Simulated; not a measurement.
Calculated with an electronic-structure code (gas phase, PBE0-D4/def2-TZVP geometries, no zero-point term in ΔE). CCSD(T)/CBS is the MP2 limit (def2-TZVPP, def2-QZVPP) plus CCSD(T) − MP2 in def2-TZVPP, frozen cores. Functionals use def2-TZVPP. For Se outer-core shells are correlated without core-valence functions, which leaves a few kJ/mol of doubt a bond. Scalar relativity is left out up to krypton. One conformer a species, not always the lowest.

Consider the redistribution: `FCO[SiH2][SeH]` + `N[SiH2]C(=O)O` → `N[SiH2]C(=O)[SeH]` + `O[SiH2]OCF`.

`FCO[SiH2][SeH]`:

Z-matrix (Å, degrees):
```
C
O 1 1.374
F 1 1.376 2 110.4
H 1 1.096 2 111.5 3 -118.7
H 1 1.092 2 108.4 3 117.8
Si 2 1.654 1 125.6 3 61.8
Se 6 2.273 2 112.6 1 48.6
H 6 1.477 2 104.0 1 169.4
H 6 1.480 2 112.0 1 -68.9
H 7 1.469 6 92.8 2 71.0
```

`N[SiH2]C(=O)O`:

```xyz
10

N    -0.244   -0.056    1.798
Si   -0.214   -0.841    0.282
C     0.211    0.214   -1.275
O     0.255   -0.271   -2.376
O     0.454    1.520   -1.057
H    -0.995    0.573    2.029
H     0.615    0.231    2.238
H     0.827   -1.895    0.296
H    -1.558   -1.391   -0.012
H     0.650    1.917   -1.922
```

`N[SiH2]C(=O)[SeH]`:

```xyz
10

N     0.146   -1.586    1.124
Si   -0.081    0.017    0.598
C     0.117    0.278   -1.305
O     0.376   -0.583   -2.092
Se   -0.142    2.132   -1.932
H     1.070   -1.988    1.134
H    -0.549   -2.287    0.922
H     0.932    0.903    1.222
H    -1.459    0.464    0.912
H    -0.411    2.652   -0.583
```

`O[SiH2]OCF`:

Cartesian coordinates in Å:
```
O -0.381 -1.861 -0.456
Si 0.852 -0.825 -0.143
O 0.388 0.751 -0.325
C -0.658 1.358 0.326
F -0.385 1.476 1.669
H -0.666 -1.963 -1.364
H 1.960 -0.967 -1.114
H 1.253 -1.115 1.247
H -1.585 0.779 0.238
H -0.779 2.366 -0.077
```

```tsv
level	ΔE (kJ/mol)
PBE	-6.8
SCS-MP2/def2-TZVPP	-17.2
```

(1) What does CCSD(T)/CBS give? (Estimate.)

Largest T1 diagnostic among the species: 0.015.

Results:

(1) Computed: -13.3 kJ/mol. The listed levels differ from it by 6.5, -3.9 kJ/mol.

In def2-TZVPP, CCSD(T) changes the Hartree–Fock value by −12.0 kJ/mol (the triples alone add −2.4 kJ/mol) and MP2 changes it by −14.3 kJ/mol. From PBE to PBE0 (25 % exact exchange), in def2-TZVPP and without D4, ΔE moves by +5.8 kJ/mol.

CCSD(T)/CBS has its own doubt, a few kJ/mol and more with outer-core shells, so smaller differences from it don't rank the levels.

Wall times of runs on species here (10 atoms): PBE0-D4/def2-TZVPP single point (4 runs), 2.4 to 3.9 s each; MP2/def2-QZVPP single point (4 runs), 18 to 27 s each; PBE0-D4/def2-TZVP relaxation (4 runs), 25 s to 2.8 min each; CCSD(T)/def2-TZVPP single point (4 runs), 2 to 3.5 min each. They ran on 4 threads of various Arm Neoverse and Intel Xeon processors. The hosts were shared, so the times are rough. The program was a development build.
